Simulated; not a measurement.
A set of 12 reactions (ligand exchange), with CCSD(T)/CBS values in kJ/mol:

```
                                                                        reaction      ΔE
                         `B[N]1[CH2][AlH]1` + CH₃OH → `BOC` + `[CH2]1[NH][AlH]1`   -11.6
`O=C[SiH2][SiH2][AlH2]` + `[SiH3][SeH]` → `[AlH2][Se][SiH3]` + `O=C[SiH2][SiH3]`  -120.6
          `[SiH3][SiH2]OBCl` + `[NH2][AlH2]` → `[AlH2][NH][SiH2][SiH3]` + `OBCl`    27.4
                           `BCBO` + `[SiH3]N[SiH3]` → `OBN([SiH3])[SiH3]` + `BC`   -95.4
                `CO[SiH](C)[GeH3]` + `BC(=C)O` → `BC(=C)[O][GeH3]` + `CO[SiH2]C`    -2.2
           `[BH2][AlH][CH3]` + `[OH][AlH][OH]` → `B[O][AlH][OH]` + `[CH3][AlH2]`  -172.1
    `[SiH3]C#CS[SiH3]` + `[NH2][AlH][Cl]` → `[SiH3][NH][AlH][Cl]` + `C#CS[SiH3]`    -8.7
         `F[SiH](Br)N[SiH3]` + `C[SiH](N)S` → `C[SiH](S)N[SiH3]` + `N[SiH](F)Br`    -3.5
                       `N[C](=O)[SnH3]` + `O[SiH3]` → `[SiH3][O][SnH3]` + `NC=O`   -60.5
      `C=C1C[SiH]1[SiH3]` + `O[CH2][ZnH]` → `[SiH3]O[CH2][ZnH]` + `C=C1C[SiH2]1`   -85.1
                             `[SiH3]NBS` + `C=C(S)Cl` → `C=C(Cl)S[SiH3]` + `NBS`   -12.0
                            `B[S][ZnH]` + `[OH][GeH3]` → `[ZnH][O][GeH3]` + `BS`    29.4
```

Isolated molecules relaxed with PBE0-D4/def2-TZVP; ΔE leaves out vibrations. CCSD(T)/CBS is the MP2 limit (def2-TZVPP, def2-QZVPP) plus CCSD(T) − MP2 in def2-TZVPP, frozen cores. This one scheme is used for every species. Functionals use def2-TZVPP. B3LYP here is the variant with VWN-RPA as its local correlation; programs differ in this. def2 core potentials past Kr. For Br, Ge, Se, Sn outer-core shells are correlated without core-valence functions, which leaves a few kJ/mol of doubt a bond. Scalar relativity is left out up to krypton. Each species was taken in one conformer, which may not be the lowest.

Q: Give the mean, mean absolute and largest difference (level minus CCSD(T)/CBS, kJ/mol) for: PBE-D4, ωB97X-V, ωB97M-V, B2PLYP, PBE, r2SCAN, PBE0, B3LYP, HF/def2-TZVPP, CCSD/def2-TZVPP, HF/def2-QZVPP, MP2/def2-QZVPP, SCS-MP2/def2-QZVPP, MP2/CBS(def2). (An estimate is asked.)

A: the program gave:
```json
{"level": "PBE-D4", "mean": "7.2", "mean absolute": "10.1", "largest": "27.1"}
{"level": "ωB97X-V", "mean": "-0.5", "mean absolute": "1.4", "largest": "3.6"}
{"level": "ωB97M-V", "mean": "-1.0", "mean absolute": "2.0", "largest": "-7.3"}
{"level": "B2PLYP", "mean": "-1.3", "mean absolute": "3.3", "largest": "-9.3"}
{"level": "PBE", "mean": "8.0", "mean absolute": "10.1", "largest": "26.3"}
{"level": "r2SCAN", "mean": "2.2", "mean absolute": "3.5", "largest": "8.3"}
{"level": "PBE0", "mean": "5.6", "mean absolute": "7.2", "largest": "17.4"}
{"level": "B3LYP", "mean": "1.2", "mean absolute": "3.6", "largest": "-8.1"}
{"level": "HF/def2-TZVPP", "mean": "-6.8", "mean absolute": "10.9", "largest": "-27.1"}
{"level": "CCSD/def2-TZVPP", "mean": "-1.0", "mean absolute": "2.5", "largest": "5.7"}
{"level": "HF/def2-QZVPP", "mean": "-7.4", "mean absolute": "11.9", "largest": "-29.1"}
{"level": "MP2/def2-QZVPP", "mean": "-3.0", "mean absolute": "3.6", "largest": "-9.3"}
{"level": "SCS-MP2/def2-QZVPP", "mean": "-4.1", "mean absolute": "5.1", "largest": "-13.2"}
{"level": "MP2/CBS(def2)", "mean": "-2.6", "mean absolute": "3.3", "largest": "-10.8"}
```

The largest T1 diagnostic in the set is 0.017, for `B[S][ZnH]` (customary mark 0.02).

CCSD(T)/CBS is a level of theory with its own doubt, and the functionals carry their triple-zeta basis error, so these figures describe this set and don't rank the functionals.

Wall-clock times of runs on species here (5 to 15 atoms): PBE-D4/def2-TZVPP single point (48 runs), 0.35 to 13 s each on 2 to 8 threads, plus one NVIDIA H100 GPU for one of the runs; B97M-V/def2-TZVPP single point (37 runs), 0.85 to 30 s each on 2 to 8 threads; wB97M-V/def2-TZVPP single point (48 runs), 0.9 to 36 s each on 2 to 8 threads, plus one NVIDIA H100 GPU for one of the runs; MP2/def2-QZVPP single point (33 runs), 3.7 to 74 s each on 2 to 8 threads, plus one NVIDIA H100 GPU for one of the runs; PBE0-D4/def2-TZVP relaxation (48 runs), 1.9 s to 2.9 min each on 2 to 8 threads, plus one NVIDIA H100 GPU for one of the runs; PBE0-D4/def2-TZVP vibrational analysis (37 runs), 7 s to 6.5 min each on 2 to 8 threads. They ran on various AMD EPYC, Arm Neoverse and Intel Xeon processors (where recorded). Some hosts and some GPUs were shared with other jobs. The program was a development build.
